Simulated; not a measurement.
Reaction (hydrogenolysis of a B–N bond): `NBC[SiH2]Cl` + H₂ → `BC[SiH2]Cl` + NH₃

Program: an electronic-structure code. Geometries: PBE0-D4/def2-TZVP. ΔE: electronic, gas phase. CCSD(T)/CBS adds triple-zeta CCSD(T) − MP2 to the extrapolated MP2 energy (def2 sets, frozen cores). This one scheme is used for every species. DFT in def2-TZVPP. B3LYP here is the variant with VWN-RPA as its local correlation; programs differ in this. One conformer a species, not always the lowest.

```tsv
level	ΔE (kcal/mol)	difference from CCSD(T)/CBS
PBE-D4	30.8	1.9
r2SCAN-D4	30.6	1.7
PBE0-D4	29.8	0.9
B3LYP-D4	30.1	1.2
ωB97X-V	28.9	0.0
ωB97M-V	29.8	0.9
B2PLYP	28.7	-0.2
PBE	29.5	0.6
r2SCAN	30.2	1.3
PBE0	28.6	-0.3
B3LYP	27.9	-1.0
HF/def2-TZVPP	23.7	-5.2
MP2/def2-TZVPP	30.2	1.3
SCS-MP2/def2-TZVPP	28.7	-0.2
CCSD/def2-TZVPP	27.8	-1.1
CCSD(T)/def2-TZVPP	29.0	0.1
HF/def2-QZVPP	23.6	-5.3
MP2/def2-QZVPP	30.1	1.2
SCS-MP2/def2-QZVPP	28.6	-0.3
HF/CBS(def2)	23.6	-5.3
MP2/CBS(def2)	30.2	1.3
CCSD/CBS(def2)	27.8	-1.1
CCSD(T)/CBS	28.9	0
```

Largest T1 diagnostic among the species: 0.011.

From PBE to PBE0 (25 % exact exchange), in def2-TZVPP and without D4, ΔE moves by −0.9 kcal/mol. In def2-TZVPP, CCSD(T) changes the Hartree–Fock value by +5.3 kcal/mol (the triples alone add +1.2 kcal/mol) and MP2 changes it by +6.5 kcal/mol.

CCSD(T)/CBS has its own doubt, a few kJ/mol and more with outer-core shells, so smaller differences from it don't rank the levels.

Wall times of runs on species here (2 to 12 atoms): B97M-V/def2-TZVPP single point (3 runs), 0.15 to 16 s each on 2 threads; CCSD(T)/def2-TZVPP single point (4 runs), 0.1 s to 2.9 min each on 2 to 4 threads. They ran on AMD EPYC 7R13 or Arm Neoverse V1 (where recorded). Some hosts were shared, so the times are rough. The program was a development build.
